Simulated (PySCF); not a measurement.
PySCF job for Al(F)2(Cl)(SH2) (AlClF2H2S), SMILES S.[F][Al]([Cl])[F] (of its parts, which are bonded in the computed structure), neutral, multiplicity 1, C-PCM-PBE0/def2-SVP. The structure is a stationary point at PBE0-D3(BJ)/def2-SVP. The structure was generated by enumeration; whether it is a known compound was not checked.

```python
import numpy as np
from pyscf import gto, scf, dft
from pyscf.solvent import pcm

mol = gto.M(
    atom='''
    Al    0.59017615    0.08128528    0.13751381
    F     1.76009720   -0.67465960   -0.76540886
    F     0.68095137   -0.07472105    1.79457217
    Cl   -0.26643959    1.84770650   -0.61569487
    S    -1.34218920   -1.47358477   -0.10878447
    H    -1.38610632   -1.67394413    1.22934857
    H    -2.25112049   -0.47199307   -0.07213326
    ''',
    basis='def2-SVP',
    charge=0,
    spin=0,
    max_memory=1600,
    verbose=3,
)
mf = dft.RKS(mol, xc='pbe0').density_fit(auxbasis='def2-universal-jkfit')
mf.grids.level = 3
mf.conv_tol = 1e-9
mf.max_cycle = 100
mf.kernel()
res = {}
for name, eps in {'water': 78.355, 'chloroform': 4.7113, 'ethylethanoate': 5.9867}.items():
    s = mf.PCM()
    s.with_solvent.method, s.with_solvent.eps, s.with_solvent.lebedev_order = 'C-PCM', eps, 29
    s.kernel(mf.make_rdm1())
    res[name] = (s.e_tot, eps, s.dip_moment(), s.mo_energy, s.converged)
    print(f'{name}: electrostatic solvation free energy {(s.e_tot - mf.e_tot) * 627.509474:.3f} kcal/mol')
```

Log of the run:

```
converged SCF energy = -1300.84969148252

WARN: PCM is an experimental feature. It is still in testing.
Features and APIs may be changed in the future.

converged SCF energy = -1300.86956595356
Dipole moment(X, Y, Z, Debye): -4.99370, -2.62382,  0.81881
water: electrostatic solvation free energy -12.471 kcal/mol

WARN: PCM is an experimental feature. It is still in testing.
Features and APIs may be changed in the future.

converged SCF energy = -1300.86521746122
Dipole moment(X, Y, Z, Debye): -4.82191, -2.54715,  0.75677
chloroform: electrostatic solvation free energy -9.743 kcal/mol

WARN: PCM is an experimental feature. It is still in testing.
Features and APIs may be changed in the future.

converged SCF energy = -1300.86618643917
Dipole moment(X, Y, Z, Debye): -4.85962, -2.56423,  0.77025
ethylethanoate: electrostatic solvation free energy -10.351 kcal/mol
```

The run converged.

Cost: roughly 40 core-seconds.
